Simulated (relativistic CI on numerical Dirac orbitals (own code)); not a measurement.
# Radial parameters of Fm51+

Method of calculation: Dirac-Coulomb-Breit CI, separate exchange-only KLI orbitals for each configuration, QED by a radiative potential, unscaled Slater integrals (own radial code, finite nucleus).

Slater integrals F^k, G^k are unscaled and averaged over j, outside the closed core [Ar] 3d10; ζ comes from projecting the Hamiltonian with its Breit term on Σ l·s of the shell.

- 4s2.4p6.4d10.4f3: F^2(4f,4f) = 402380, F^4(4f,4f) = 264270, F^6(4f,4f) = 193930, ζ(4f) = 54913 cm⁻¹; <r>(4f) = 0.2652, <r^2>(4f) = 0.07974 (bohr units).
- 4s2.4p6.4d9.4f4: ζ(4d) = 258410, F^2(4f,4f) = 401820, F^4(4f,4f) = 263880, F^6(4f,4f) = 193630, F^2(4d,4f) = 350690, F^4(4d,4f) = 227350, G^1(4d,4f) = 348460, G^3(4d,4f) = 243480, G^5(4d,4f) = 179860, ζ(4f) = 54571 cm⁻¹; <r>(4d) = 0.2871, <r^2>(4d) = 0.09444, <r>(4f) = 0.2655, <r^2>(4f) = 0.07993 (bohr units).
- 4s2.4p6.4d10.4f2.5s: F^2(4f,4f) = 404780, F^4(4f,4f) = 265940, F^6(4f,4f) = 195180, ζ(4f) = 55682, G^3(4f,5s) = 52195 cm⁻¹; <r>(4f) = 0.2639, <r^2>(4f) = 0.0789, <r>(5s) = 0.4709, <r^2>(5s) = 0.248 (bohr units).

Averages of the first 10 configurations, taken without configuration mixing, which lowers the lowest level and can move excited configurations by several eV; other configurations of the list can lie among them:

```
        Configuration  Parity  States  Average energy above the lowest level (eV)
     4s2.4p6.4d10.4f3     odd     364                                        51.1
      4s2.4p6.4d9.4f4    even   10010                                       448.7
  4s2.4p6.4d10.4f2.5s    even     182                                       582.5
     4s2.4p5.4d10.4f4     odd    6006                                       944.1
  4s2.4p6.4d10.4f2.5p     odd     546                                       786.1
  4s2.4p6.4d10.4f.5s2     odd      14                                      1131.6
      4s.4p6.4d10.4f4    even    2002                                      1426.5
   4s2.4p6.4d9.4f3.5s     odd    7280                                       975.6
4s2.4p6.4d10.4f.5s.5p    even     168                                      1330.8
  4s2.4p6.4d10.4f2.5d    even     910                                       998.7
```

Run time: the run behind this took 1.3 s (wall time) on one thread (processor not recorded).
